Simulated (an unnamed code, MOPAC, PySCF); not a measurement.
Noncovalent pair: HF (SMILES F) (first 2 atoms) with CH6Si (SMILES C[SiH3]); geometry from B3LYP-D3(BJ)/def2-TZVP, rigid monomers moved along the line of their centres of mass till H2···H8 is 1.54 Å.
(charge 0, multiplicity 1):
```xyz
10

F      0.4622     0.6342    -0.3607
H      0.7698     0.1600     0.3807
C     -1.1686     0.5600     2.4957
Si     0.3292    -0.4978     2.8591
H     -0.8720     1.5692     2.2064
H     -1.8090     0.6306     3.3767
H     -1.7555     0.1372     1.6791
H      1.2030    -0.5908     1.6489
H     -0.0454    -1.8855     3.2133
H      1.1652     0.0771     3.9370
```

Interaction energies are E(AB) − E(A) − E(B) at the monomers' geometry in the complex; basis-set methods are counterpoise corrected. Rows marked so take none.

Correlated levels freeze the cores. CBS(a, b) extrapolates the correlation energy as X⁻³ and adds the Hartree–Fock energy of set b. Rows in 3-21G, 6-311+G**, 6-31G* carry no dispersion term and start afresh at each structure (6-31G* with six Cartesian d functions). The state reached by AM1, PM6, PM7 isn't checked; PM7 holds dispersion and hydrogen-bond terms.

The values were computed with the unnamed code with Gaussian orbitals; MOPAC for AM1, PM6, PM7 (differences of heats of formation); PySCF for 3-21G rows, 6-311+G** rows, 6-31G* rows, the dispersion terms. Each number belongs to the level named beside it.

Other levels give for the interaction energy: PBE/def2-TZVPPD -10.9; B3LYP/def2-TZVPPD -6.2; B3LYP-D3(BJ)/def2-TZVPPD -11.9; wB97M-V/def2-TZVPPD -9.3; MP2/CBS(aug-cc-pV(D+d)Z, aug-cc-pV(T+d)Z) + ΔCCSD(T)/aug-cc-pV(D+d)Z -8.0 kJ/mol.

Q: What do these common cheap choices give for the same quantity: AM1, PM6, PM7, HF/3-21G (no counterpoise), BP86/6-31G* (no counterpoise), B3LYP/3-21G (no counterpoise), B3LYP/6-31G* (no counterpoise), B3LYP/6-311+G** (no counterpoise)?

A: AM1 23.3; PM6 -2.6; PM7 14.1; HF/3-21G (no counterpoise) 0.8; BP86/6-31G* (no counterpoise) -8.1; B3LYP/3-21G (no counterpoise) -12.6; B3LYP/6-31G* (no counterpoise) -9.7; B3LYP/6-311+G** (no counterpoise) -6.9 kJ/mol. They span -12.6 to 23.3 kJ/mol.
